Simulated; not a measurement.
`C[SiH](S)Cl` + `c1cc[nH]c1` → `Cn1cccc1` + `S[SiH2]Cl` at 500 K and 1 bar (substitution at a C–Si bond).

Calculated with an electronic-structure code (gas phase, PBE0-D4/def2-TZVP geometries, no zero-point term in ΔE). CCSD(T)/CBS is the MP2 limit (def2-TZVPP, def2-QZVPP) plus CCSD(T) − MP2 in def2-TZVPP, frozen cores. One conformer a species, not always the lowest.

```json
{"species": "`C[SiH](S)Cl`", "CCSD(T)/CBS energy (Eh)": "-1187.79090", "H − E (kJ/mol)": "193.7", "S (J/(mol·K))": "401.4"}
{"species": "`c1cc[nH]c1`", "CCSD(T)/CBS energy (Eh)": "-209.90399", "H − E (kJ/mol)": "249.5", "S (J/(mol·K))": "317.1"}
{"species": "`Cn1cccc1`", "CCSD(T)/CBS energy (Eh)": "-249.15802", "H − E (kJ/mol)": "332.1", "S (J/(mol·K))": "374.8"}
{"species": "`S[SiH2]Cl`", "CCSD(T)/CBS energy (Eh)": "-1148.50980", "H − E (kJ/mol)": "107.1", "S (J/(mol·K))": "347.8"}
```

H − E and S are ideal-gas, rigid-rotor, harmonic terms from PBE0-D4/def2-TZVP, for one conformer and one mirror image of each species. 1 Eh = 2625.50 kJ/mol, R = 8.31446 J/(mol·K).

Problem. By hand: ΔE, ΔH, ΔS and ΔG.

Solution. ΔE = (-249.15802) + (-1148.50980) − (-1187.79090) − (-209.90399) = 0.02707 Eh = 71.1 kJ/mol. Δ(H − E) = 332.1 + 107.1 − 193.7 − 249.5 = -4.0, so ΔH = 67.1 kJ/mol. ΔS = 374.8 + 347.8 − 401.4 − 317.1 = 4.1 J/(mol·K). ΔG = 67.1 − 500 × (4.1)/1000 = 65.0 kJ/mol.

Problem. By hand: the equilibrium constant, and the temperature at which ΔG would vanish if ΔH and ΔS stayed fixed.

Solution. log₁₀ K = −ΔG/(RT ln 10) = -6.8. ΔG = 0 at ΔH/ΔS = 16366 K, far beyond where these terms or the molecules hold.

The number of gas molecules stays the same, so ΔS is small and ΔH decides. A doubt of 5 kJ/mol in ΔE shifts log₁₀ K by 0.5 here. Other conformers and mirror images would add mixing entropy, several J/(mol·K) or more a flexible species. These are equilibria of isolated gas molecules and say nothing of rates. Largest T1 diagnostic: 0.011 (customary marks: 0.02 for closed shells, 0.045 for open ones).

Wall times of runs on species here (6 to 13 atoms): PBE0-D4/def2-TZVPP single point (4 runs), 1.9 to 4.5 s each; MP2/def2-QZVPP single point (4 runs), 8 to 36 s each; PBE0-D4/def2-TZVP relaxation (4 runs), 16 to 31 s each; CCSD(T)/def2-TZVPP single point (4 runs), 13 s to 4.8 min each; PBE0-D4/def2-TZVP vibrational analysis (4 runs), 44 s to 3.4 min each. They ran on 2 to 4 threads of Arm Neoverse V2 (where recorded). Some hosts were shared, so the times are rough. The program was a development build.
